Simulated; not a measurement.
Computed with an electronic-structure code on PBE0-D4/def2-TZVP structures; ΔE is electronic, products minus reactants. CBS: MP2 limit from def2 TZ/QZ plus the TZ coupled-cluster correction, frozen cores. DFT in def2-TZVPP. For Br outer-core shells are correlated without core-valence functions, which leaves a few kJ/mol of doubt a bond. Scalar relativity is left out up to krypton. Each species was taken in one conformer, which may not be the lowest.

`CB(O)[SiH3]` + `FCBr` → `FC([SiH3])Br` + `CBO`  (formal exchange of groups at the Si–B bond)

```json
{"species": "`CB(O)[SiH3]`", "PBE energy (Eh)": "-431.65390"}
{"species": "`FCBr`", "PBE energy (Eh)": "-2712.82527"}
{"species": "`FC([SiH3])Br`", "PBE energy (Eh)": "-3003.36525"}
{"species": "`CBO`", "PBE energy (Eh)": "-141.11223"}
```

Question: Work out ΔE.

Answer: ΔE = (-3003.36525) + (-141.11223) − (-431.65390) − (-2712.82527) = 0.00169 Eh = +4.4 kJ/mol. CCSD(T)/CBS gives -7.1 kJ/mol.

Largest T1 diagnostic among the species: 0.013.

Wall-clock times of runs on species here: CCSD(T)/def2-TZVPP single point (4 runs), 4.7 s to 4.9 min each. They ran on 2 to 4 threads of Arm Neoverse V1 or Intel Xeon Platinum 8259CL (where recorded). Some shared hosts; development build.
